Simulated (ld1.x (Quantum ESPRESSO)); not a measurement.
Mn (Z = 25) PAW: all-electron and pseudo phase curves

ld1.x (Quantum ESPRESSO) 7.5 input, shortened:

```
&input
   title='Mn', zed=25., rel=1, dft='PBESOL', iswitch=3,
   config='[Ar] 3d5 4s2 4p0'
 /
 &inputp
   pseudotype=3, lpaw=.true., tm=.true., lloc=-1, rcloc=2.05,
   nlcc=.true., new_core_ps=.true.,
   which_augfun='PSQ', rmatch_augfun_nc=.true.
 /
6
4S  1  0   2.00   0.00  2.30  2.70  0.0
4S  1  0   0.00   0.15  2.30  2.70  0.0
3P  2  1   6.00   0.00  1.25  1.40  0.0
4P  3  1   0.00   0.00  1.25  1.40  0.0
3D  3  2   5.00   0.00  1.25  1.65  0.0
3D  3  2   0.00  -0.20  1.25  1.65  0.0
 &test
   configts(1)='3p6 3d5 4s2 4p0'
 /
```

The phase is arctan(r·u′/u) with u = r·R(r), unwrapped; energies in Ry, scanned from -6 to 5 Ry. A pole is an energy at which the radial function vanishes at the test radius. The pseudo phase is shifted by a multiple of π to meet the all-electron one at the reference energy, and phase errors are pseudo minus all-electron; the curves can meet again beyond the range given. Levels narrower than the energy grid can be missing from the lists of poles.

| channel | radius (bohr) | reference energy (Ry) | poles, all-electron | poles, pseudo | unbroken range about the reference energy with phases within 0.05 rad | phase error 1 Ry above the reference energy (rad) |
| --- | --- | --- | --- | --- | --- | --- |
| s | 2.97 | -0.38 | 0.84 | 0.84, 2.91 | below 2.4 | -0.000 |
| p | 2.97 | -0.10 | -4.00, 1.66 | -4.00, 1.67 | the whole range | +0.000 |
| d | 2.97 | -0.50 | -0.42, 3.13 | -0.42, 3.14 | the whole range | -0.000 |

Phases in the d channel:

```json
{"E (Ry)": "-6.00", "all-electron": "1.434", "pseudo": "1.434"}
{"E (Ry)": "-5.48", "all-electron": "1.428", "pseudo": "1.428"}
{"E (Ry)": "-4.96", "all-electron": "1.421", "pseudo": "1.421"}
{"E (Ry)": "-4.44", "all-electron": "1.413", "pseudo": "1.413"}
{"E (Ry)": "-3.92", "all-electron": "1.403", "pseudo": "1.403"}
{"E (Ry)": "-3.40", "all-electron": "1.391", "pseudo": "1.391"}
{"E (Ry)": "-2.88", "all-electron": "1.375", "pseudo": "1.375"}
{"E (Ry)": "-2.36", "all-electron": "1.355", "pseudo": "1.355"}
{"E (Ry)": "-1.84", "all-electron": "1.327", "pseudo": "1.327"}
{"E (Ry)": "-1.32", "all-electron": "1.278", "pseudo": "1.278"}
{"E (Ry)": "-0.80", "all-electron": "1.129", "pseudo": "1.129"}
{"E (Ry)": "-0.28", "all-electron": "-1.751", "pseudo": "-1.751"}
{"E (Ry)": "0.24", "all-electron": "-1.977", "pseudo": "-1.977"}
{"E (Ry)": "0.76", "all-electron": "-2.336", "pseudo": "-2.337"}
{"E (Ry)": "1.28", "all-electron": "-3.548", "pseudo": "-3.548"}
{"E (Ry)": "1.80", "all-electron": "-4.345", "pseudo": "-4.345"}
{"E (Ry)": "2.32", "all-electron": "-4.568", "pseudo": "-4.568"}
{"E (Ry)": "2.84", "all-electron": "-4.672", "pseudo": "-4.671"}
{"E (Ry)": "3.36", "all-electron": "-4.741", "pseudo": "-4.740"}
{"E (Ry)": "3.88", "all-electron": "-4.804", "pseudo": "-4.801"}
{"E (Ry)": "4.40", "all-electron": "-4.879", "pseudo": "-4.873"}
{"E (Ry)": "4.92", "all-electron": "-5.010", "pseudo": "-4.991"}
```

The calculation behind this needed 2.4 s on one thread (processor not recorded).
